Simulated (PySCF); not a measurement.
**Assigning NMR signals**

Cartesian coordinates in Å; atom numbers follow the order of the lines, from 1:
```xyz
19

O     3.1915   -0.1706    0.3638
Si    1.8910   -1.1133    0.1489
C     0.3634   -0.1199   -0.3594
C     0.3910    1.2077   -0.4386
C    -0.7462    2.1074   -0.8072
F    -0.3047    3.4039   -0.9309
C    -0.8951   -0.9000   -0.6377
C    -1.6744   -1.1709    0.6447
F    -2.1358    0.0049    1.1899
H     3.1979    0.5658    0.9691
H     2.3245   -1.9857   -0.9344
H     1.5818   -1.8544    1.3787
H     1.3059    1.7439   -0.2257
H    -1.1944    1.8396   -1.7723
H    -1.5223    2.1123   -0.0327
H    -0.6400   -1.8673   -1.0730
H    -1.5448   -0.3644   -1.3325
H    -1.0418   -1.6396    1.4038
H    -2.5572   -1.7899    0.4534
```

All values are calculated (PySCF 2.14): PBE0/pcSseg-1 with gauge-including orbitals, coordinates at the GFN2-xTB level. Fast rotation and ring inversion assumed for equivalent nuclei, no relativistic terms, one computed conformer, in vacuum.

Shifts are taken against calculated references (same method and geometry level): ¹³C (σ = 186.93 ppm), ¹H (σ = 31.72 ppm) against TMS.

**Question.** Assign these signals to the numbered atoms. ¹³C{¹H} NMR (computed): δ 154.1 (CH), 140.2 (C), 86.8 (CH2), 86.6 (CH2), 34.9 (CH2).

**Answer.** 
```tsv
δ (ppm)	atoms	environment	reason
154.1	C4	alkene CH	the olefinic region
140.2	C3	fully substituted alkene carbon	an sp2 carbon of a C=C bond
86.8	C8	sp3 CH2 bonded to F	pulled downfield by the heteroatom
86.6	C5	allylic sp3 CH2 bonded to F	the inductive effect lowers its shielding
34.9	C7	allylic sp3 CH2	saturated and bonded to C and H only
```

C8 and C5 lie closer than the usual error of such a calculation, so a measured spectrum could show them in the other order.

**Question.** Assign these signals to the numbered atoms. ¹H NMR (500 MHz, computed): δ 6.50 (m, 1H), 5.72 (m, 2H), 5.17 (s, 2H), 4.70 (m, 2H), 2.22 (m, 2H), 1.30 (br s, 1H).

**Answer.** 
| δ (ppm) | atoms | environment | reason |
| --- | --- | --- | --- |
| 6.50 | H13 | hydrogen on an alkene CH | olefinic region |
| 5.72 | H14/H15 | hydrogen on an allylic sp3 CH2 bonded to F | its carbon carries F, which withdraws density |
| 5.17 | H11/H12 | hydrogen on a silicon bonded to C, O | – |
| 4.70 | H18/H19 | hydrogen on an sp3 CH2 bonded to F | its carbon carries F, an electronegative neighbour |
| 2.22 | H16/H17 | hydrogen on an allylic sp3 CH2 | allylic position |
| 1.30 | H10 | hydrogen on an oxygen bonded to Si | exchangeable, gas-phase position |

OH/NH shifts are gas-phase values; hydrogen bonding in solution moves them, usually downfield. Splittings by ¹⁹F in the carbon and heteronuclear signals aren't shown, as no couplings were computed. Shifts are as computed. Against solution values, carbons near 30 ppm lie about +3 ppm off and those near 130 ppm about +5 ppm. Of 1211 compounds with measured shifts, 218 miss one by over three times the rms of a fit or turn the order of signals round; such compounds aren't used in these exercises. Multiplicities follow the n + 1 count of equivalent neighbours, as no J values were calculated; m marks all less simple cases, F and P coupling included.

Time and hardware: the PBE0/pcSseg-1 NMR shielding run behind this (19 atoms in its input) took 37 s on one thread of Arm Neoverse V1, with a peak memory of 0.95 GiB. The host was shared with other jobs, which can slow a run.
